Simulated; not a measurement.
C₃₃H₃₆, a nanocrystal cut from hexagonal diamond, relaxed as a singlet with RKS PBE-D4/def2-SVP, starting from the GFN2-xTB geometry. Force threshold 0.03 eV/Å.

Single mean-field runs in def2-SVP are fitted with def2-universal-jkfit.

Start:

```xyz
69

C    -2.816   -0.544   -1.109
C    -2.670    0.145    0.245
C    -2.608   -2.339    0.794
C    -2.573   -0.919    1.360
C    -1.492    2.099   -0.864
C    -1.412    1.040    0.253
C    -1.265    1.716    1.633
C    -1.254   -0.739    2.106
C    -1.173    0.645    2.744
C    -0.012    2.588    1.659
C     0.144    0.737    3.513
C    -1.583   -1.413   -1.343
C    -1.482   -2.481   -0.229
C    -0.374    0.529   -2.475
C    -0.331    1.921   -1.838
C    -0.308   -0.543   -1.358
C    -0.180    0.150    0.013
C    -0.155   -2.316    0.506
C    -0.088   -0.918    1.127
C     1.008    2.073   -1.110
C     1.091    1.021    0.024
C     1.202    1.698    1.407
C     1.236   -0.762    1.880
C     1.297    0.625    2.516
C     0.777    0.405   -3.472
C     0.928   -1.435   -1.561
C     1.021   -2.500   -0.449
C     2.092    0.523   -2.710
C     2.141    1.930   -2.124
C     2.172   -0.539   -1.589
C     2.304    0.102   -0.203
C     2.317   -2.379    0.346
C     2.395   -0.964    0.908
H    -3.720   -1.152   -1.133
H    -2.928    0.187   -1.907
H    -3.544    0.784    0.420
H    -3.579   -2.568    0.353
H    -2.451   -3.055    1.605
H    -3.401   -0.794    2.068
H    -2.436    2.025   -1.405
H    -1.468    3.107   -0.449
H    -2.146    2.346    1.800
H    -1.180   -1.500    2.892
H    -2.008    0.762    3.444
H    -0.073    3.377    0.912
H     0.080    3.096    2.620
H     0.205    1.661    4.088
H     0.204   -0.088    4.227
H    -1.670   -1.906   -2.319
H    -1.521   -3.484   -0.670
H    -1.306    0.423   -3.039
H    -0.403    2.681   -2.625
H    -0.089   -3.067    1.303
H     1.073    3.080   -0.689
H     2.108    2.315    1.412
H     1.294   -1.522    2.668
H     2.248    0.727    3.051
H     0.705    1.213   -4.206
H     0.718   -0.533   -4.024
H     0.836   -1.954   -2.519
H     0.962   -3.500   -0.892
H     2.928    0.388   -3.404
H     2.004    2.664   -2.922
H     3.108    2.137   -1.663
H     3.052   -1.160   -1.779
H     3.215    0.705   -0.169
H     2.310   -3.100    1.168
H     3.184   -2.607   -0.275
H     3.338   -0.845    1.455
```

```
step  energy (eV)  largest force component (eV/Å)  SCF passes
   1  -34744.6425                           0.933          20
   2  -34744.9642                           0.314          19
   3  -34745.0064                           0.018          20
```

Force components are those of the run's own axes.

End:

Cartesian coordinates in Å:
```
C -2.834 -0.544 -1.120
C -2.694 0.144 0.245
C -2.632 -2.362 0.802
C -2.593 -0.938 1.380
C -1.502 2.118 -0.876
C -1.431 1.054 0.257
C -1.273 1.732 1.648
C -1.270 -0.749 2.132
C -1.180 0.641 2.776
C -0.013 2.609 1.666
C 0.146 0.743 3.546
C -1.598 -1.424 -1.356
C -1.495 -2.509 -0.221
C -0.377 0.544 -2.507
C -0.339 1.945 -1.857
C -0.313 -0.551 -1.377
C -0.182 0.152 0.012
C -0.155 -2.345 0.510
C -0.087 -0.944 1.156
C 1.016 2.100 -1.132
C 1.107 1.035 0.025
C 1.210 1.715 1.419
C 1.254 -0.770 1.902
C 1.307 0.622 2.546
C 0.780 0.409 -3.506
C 0.939 -1.447 -1.573
C 1.032 -2.527 -0.443
C 2.106 0.540 -2.743
C 2.161 1.951 -2.142
C 2.189 -0.539 -1.607
C 2.323 0.100 -0.206
C 2.338 -2.401 0.350
C 2.415 -0.982 0.923
H -3.760 -1.149 -1.162
H -2.945 0.203 -1.930
H -3.576 0.796 0.428
H -3.617 -2.585 0.346
H -2.495 -3.101 1.620
H -3.430 -0.802 2.097
H -2.464 2.045 -1.423
H -1.481 3.143 -0.453
H -2.171 2.365 1.815
H -1.191 -1.523 2.929
H -2.031 0.761 3.479
H -0.076 3.408 0.903
H 0.081 3.143 2.632
H 0.207 1.688 4.123
H 0.209 -0.079 4.291
H -1.678 -1.925 -2.345
H -1.528 -3.522 -0.675
H -1.333 0.437 -3.061
H -0.409 2.715 -2.657
H -0.090 -3.105 1.322
H 1.066 3.118 -0.692
H 2.134 2.334 1.420
H 1.308 -1.542 2.703
H 2.275 0.727 3.081
H 0.704 1.207 -4.275
H 0.722 -0.553 -4.053
H 0.838 -1.971 -2.545
H 0.965 -3.538 -0.898
H 2.956 0.397 -3.443
H 2.050 2.711 -2.946
H 3.141 2.149 -1.664
H 3.081 -1.168 -1.799
H 3.244 0.717 -0.169
H 2.350 -3.143 1.177
H 3.218 -2.628 -0.285
H 3.370 -0.852 1.476
```

By distances, no bond broke or formed. The bond that changes most is C17–C19, from 1.55 to 1.59 Å (atoms count from 1).

No frequencies were taken in this run, so the end may be a saddle point.

Run time 18 s (2 threads of AMD EPYC 7R13 on a shared host and a share (18 GiB) of an NVIDIA H100 80GB HBM3), peak host memory 1.2 GiB.
